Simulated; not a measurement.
Mc, 115 electrons, occupied as [Rn] 5f14 6d10 7s2 7p3 (a chosen configuration; the ground configuration is not known).

All-electron calculation, scalar-relativistic Kohn-Sham, LDA (Slater exchange, VWN5 correlation), spin-polarised, spherical densities, point nucleus; open shells are filled with parallel spins first (spin-orbit coupling, left out, can overturn this in heavy ions); hard spherical wall at 7 bohr. Program: a radial shooting solver on a logarithmic mesh with Libxc functionals.

Energy parts (hartree):
| part | energy |
|---|---|
| total | -50632.6247 |
| kinetic | 70657.3729 |
| electron-nucleus | -138361.8762 |
| Hartree | 17769.5826 |
| exchange-correlation | -697.7040 |

Orbitals (lengths in bohr, moments of r in powers of bohr; <r^-3> diverges for s and p1/2; r(90%) holds 90 % of the orbital's charge):
orbital  occ.  eigenvalue (hartree)  r(90%)      <r^4>   <1/r>  <r^-3>
1s up       1             -7681.969  0.0177  5.039e-08   209.2       -
1s down     1             -7681.968  0.0177  5.039e-08   209.2       -
2s up       1             -1587.146  0.0616  6.013e-06   49.05       -
2s down     1             -1587.146  0.0616  6.013e-06   49.05       -
2p up       3             -1153.932  0.0662  8.060e-06   32.55  132800
2p down     3             -1153.931  0.0662  8.060e-06   32.55  132800
3s up       1             -427.9173   0.151  0.0002175   17.15       -
3s down     1             -427.9168   0.151  0.0002175   17.15       -
3p up       3             -313.1526   0.170  0.0003490   12.76   35400
3p down     3             -313.1521   0.170  0.0003490   12.76   35400
3d up       5             -250.1784   0.162  0.0002849   11.41    2961
3d down     5             -250.1780   0.162  0.0002849   11.41    2961
4s up       1             -124.0421   0.311   0.004057   7.431       -
4s down     1             -124.0414   0.311   0.004057   7.431       -
4p up       3             -87.09709   0.357   0.007039   5.817   10400
4p down     3             -87.09641   0.357   0.007039   5.817   10400
4d up       5             -63.18654   0.377   0.008585   5.185   823.1
4d down     5             -63.18585   0.377   0.008585   5.185   823.1
4f up       7             -41.47986   0.368   0.007658   4.816   193.3
4f down     7             -41.47919   0.368   0.007658   4.816   193.3
5s up       1             -33.25358   0.599    0.05725   3.522       -
5s down     1             -33.25244   0.599    0.05725   3.522       -
5p up       3             -20.87294   0.708     0.1107   2.799    3048
5p down     3             -20.87175   0.708     0.1107   2.799    3049
5d up       5             -12.06422   0.809     0.1865   2.394   214.9
5d down     5             -12.06273   0.808     0.1864   2.394   215.0
5f up       7              -4.07539   0.981     0.4030   1.972   38.20
5f down     7              -4.07345   0.981     0.4027   1.972   38.21
6s up       1              -6.57708    1.20     0.9206   1.624       -
6s down     1              -6.57415    1.20     0.9204   1.624       -
6p up       3              -3.12879    1.53      2.411   1.231   657.9
6p down     3              -3.12532    1.53      2.396   1.231   658.5
6d up       5              -0.77572    2.19      10.30  0.8768   29.56
6d down     5              -0.76248    2.16      9.715  0.8845   30.13
6f up       0               0.28308    5.57      417.7  0.2714  0.1869
6f down     0               0.32633    5.65      448.3  0.2650  0.1757
7s up       1              -0.68996    2.96      33.55  0.6268       -
7s down     1              -0.65426    2.92      31.79  0.6371       -
7p up       3              -0.15746    4.49      159.6  0.3990   56.22
7p down     0              -0.10305    4.56      166.8  0.3986   57.05
7d up       0               0.14568    5.53      418.3  0.2853   2.516
7d down     0               0.18861    5.59      443.5  0.2764   2.178

The highest occupied level is 7p up at -4.285 eV. The pressure on the wall is 1.03 GPa. Spin moment in Bohr magnetons: 3.

Timing: the calculation behind this took 0.51 s of wall time on one thread (processor not recorded).
